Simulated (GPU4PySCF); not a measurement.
Cr(Bz)2 (C₁₂H₁₂Cr), SMILES [Cr].c1ccccc1.c1ccccc1 (of its parts, which are bonded in the computed structure), neutral, multiplicity 1.

Geometry: r2SCAN-D4/def2-TZVP. The multiplicity is an assumed one; no other spin state was optimised. The isomer is the one that the SMILES or the coordinates give; other isomers of the formula were not compared.

All values below come from r2SCAN-D4/def2-TZVP in GPU4PySCF.

Frequencies are harmonic and unscaled.

Modes within 1.5 cm⁻¹ of each other (mostly degenerate sets) share a row, with their intensities summed.

```csv
mode,ν (cm⁻¹),IR (km/mol),moving atoms (share of kinetic energy)
1,52,0.0,"C 79 %, H 21 %"
2–3,153,0.6,"C 67 %, H 18 %, Cr 15 %"
4,272,0.0,"C 87 %, H 13 %"
5–6,342,0.0,"C 83 %, H 17 %"
7–8,390,0.0,"C 86 %, H 14 %"
9–10,455,0.0,"C 81 %, H 19 %"
11,466,179.1,"Cr 69 %, C 16 %, H 15 %"
12–13,500,94.9,"Cr 59 %, C 38 %"
14–15,625,0.0,"C 91 %, H 9 %"
16,632,0.0,"C 89 %, H 11 %"
17,635,0.0,"C 90 %, H 10 %"
18–19,637,0.0,"C 91 %, H 9 %"
20,804,0.0,"H 85 %, C 15 %"
21,807,47.5,"H 79 %, C 16 %"
22–23,848,0.0,"H 80 %, C 20 %"
24–25,856,0.0,"H 85 %, C 15 %"
26–27,876,16.6,"H 81 %, C 18 %"
28–29,914,0.0,"H 80 %, C 20 %"
30,918,0.0,"H 85 %, C 15 %"
31,927,0.0,"H 82 %, C 18 %"
32–33,990,18.3,"C 90 %, H 10 %"
34,1015,0.0,"C 86 %, H 14 %"
35–36,1018,0.0,"H 51 %, C 49 %"
37–38,1021,11.4,"H 50 %, C 50 %"
39,1027,0.0,"C 87 %, H 13 %"
40–41,1142,0.0,"H 81 %, C 19 %"
42,1154,0.0,H 99 %
43–45,1158,0.0,"H 85 %, C 15 %"
46–47,1347,0.0,"H 79 %, C 21 %"
48,1420,0.0,C 99 %
49,1423,0.0,C 100 %
50–51,1458,6.5,"C 50 %, H 50 %"
52–53,1461,0.0,"C 50 %, H 50 %"
54–55,1494,0.0,"C 81 %, H 19 %"
56–57,1537,0.0,"C 86 %, H 14 %"
58–59,3150,0.0,H 92 %
60–63,3157,0.0,H 92 %
64–67,3168,238.0,"H 91 %, C 9 %"
68,3171,36.4,"H 91 %, C 9 %"
69,3175,0.0,"H 91 %, C 9 %"
```
